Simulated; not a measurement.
Program: an electronic-structure code.

Input:

```yaml
accuracy: low
crystal:
  lattice:
    - [5.32, 0.0, 0.0]
    - [-3.99, 6.910883, 0.0]
    - [0.0, 0.0, 4.93696]
  atoms:
    - { symbol: Zn, position: [-0.02077103, -0.00599251, -0.04620404] }
    - { symbol: Zn, position: [0.15102198, 0.21635636, 0.53281503] }
    - { symbol: Zn, position: [0.02467477, 0.33509009, 0.02926605] }
    - { symbol: Zn, position: [0.15451362, 0.54513457, 0.50991378] }
    - { symbol: Zn, position: [0.01228558, 0.66491725, 0.02531981] }
    - { symbol: Zn, position: [0.14591463, 0.86625558, 0.53885255] }
    - { symbol: Zn, position: [0.5141275, 0.00376717, -0.05299201] }
    - { symbol: Zn, position: [0.68007217, 0.22163372, 0.51438913] }
    - { symbol: Zn, position: [0.49744546, 0.33740946, -0.05104694] }
    - { symbol: Zn, position: [0.64169389, 0.54109447, 0.44134503] }
    - { symbol: Zn, position: [0.49865465, 0.67659056, -0.00268027] }
    - { symbol: Zn, position: [0.67297295, 0.89222892, 0.47512568] }
    - { symbol: H, position: [0.1613683, 0.0609052, 0.30108566] }
basis:
  ecutwfc: 420.0
kpoints:
  mp_grid: { grid: [2, 2, 2] }
hamiltonian:
  xc: pbe
scf:
  occupations: { method: fermi_dirac, width: 0.15 }
  lower_state_search: "off"
  max_iter: 69
md:
  timestep: 0.5
  n_steps: 25
  ensemble: nve
  temperature: 1680.0
  initial_velocities: maxwell_boltzmann
  seed: 542742
  temperature_schedule: [{ n_steps: 10, end_temperature: 100.0 }]
```

Command:

```bash
$ dft run input.yaml --threads 1 --pin off --max-ram 3072MiB --backend cpu --events-out ev --progress --plain --runs-dir out
```

Q: What happens when this is run?

A: The program refused the input.

```
Error: invalid value for `md.temperature_schedule`: only applies to ensemble: nvt_langevin, nvt_nose_hoover or npt_langevin, whose set-point it moves — drop it or switch ensemble
```

Run time: the PBE dynamics run behind this (13 atoms in its input) lasted 0.05 s of wall time on one thread of Arm Neoverse V2, with a peak memory of 0.09 GiB. The host was shared with other jobs. The program was a development build.
